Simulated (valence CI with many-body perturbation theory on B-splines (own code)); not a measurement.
# Mc⁸⁴⁺: fill in the table

Calculated by relativistic CI+MBPT: three valence electrons over a frozen Dirac-Fock core [Ar] 3d10, a basis of 11 s, 11 p, 10 d, 8 f, 5 g, 2 h functions for each j, with the one-electron correlation potential Σ1, the two-electron term Σ2, the three-electron term Σ3, Breit, model QED; selected CI, second order for the rest, scaled by the run's own slope (own B-spline code, finite nucleus).

The last digits are not significant, and no measured levels were compared; by estimate large intervals hold to a few tenths of a per cent, small ones and those within an open d or f shell to about a per cent. The list stops below the first excitations out of the core. The start configuration was taken from a lighter ion of the sequence.

| Level | E (Ry) |
| --- | --- |
| (4s^2 4p1/2) J=1/2 | 0.00 |
| (4s 4p1/2^2) J=1/2 | 16.01 |
| (4s^2 4p3/2) J=3/2 | 83.28 |
| (4s 4p1/2 4p3/2) J=3/2 [a] | ? |
| (4s 4p1/2 4p3/2) J=5/2 | 98.48 |
| (4s 4p1/2 4p3/2) J=3/2 [b] | 99.94 |
| (4s 4p1/2 4p3/2) J=1/2 | 100.18 |
| (4s^2 4d3/2) J=3/2 | 106.87 |
| (4p1/2^2 4p3/2) J=3/2 | ? |
| (4s 4p1/2 4d3/2) J=3/2 [a] | 119.62 |
| (4s 4p1/2 4d3/2) J=5/2 | 120.86 |
| (4s^2 4d5/2) J=5/2 | 121.10 |
| (4s 4p1/2 4d3/2) J=1/2 | ? |
| (4s 4p1/2 4d3/2) J=3/2 [b] | 123.02 |
| (4s 4p1/2 4d5/2) J=5/2 [a] | ? |
| (4s 4p1/2 4d5/2) J=7/2 | ? |
| (4s 4p1/2 4d5/2) J=5/2 [b] | 136.98 |
| (4s 4p1/2 4d5/2) J=3/2 | 137.16 |
| (4p1/2^2 4d3/2) J=3/2 | 137.90 |
| (4s^2 4f5/2) J=5/2 | ? |

Levels are named by their leading jj configuration (3d3/2^4 stands for four electrons in 3d with j = 3/2), which in mixed levels can hold well under half, so a name can repeat and another be missing. Letters in brackets count levels of one name in rising energy.

(1) The levels stand in rising order. What does the calculation give for the missing energies?

Results:

(1) (4s 4p1/2 4p3/2) J=3/2 [a] 97.24; (4p1/2^2 4p3/2) J=3/2 115.92; (4s 4p1/2 4d3/2) J=1/2 122.64; (4s 4p1/2 4d5/2) J=5/2 [a] 135.18; (4s 4p1/2 4d5/2) J=7/2 136.22; (4s^2 4f5/2) J=5/2 144.43.

The calculation behind this took 81 s on one thread of Arm Neoverse V1. The host was shared with other jobs, which can slow a run.
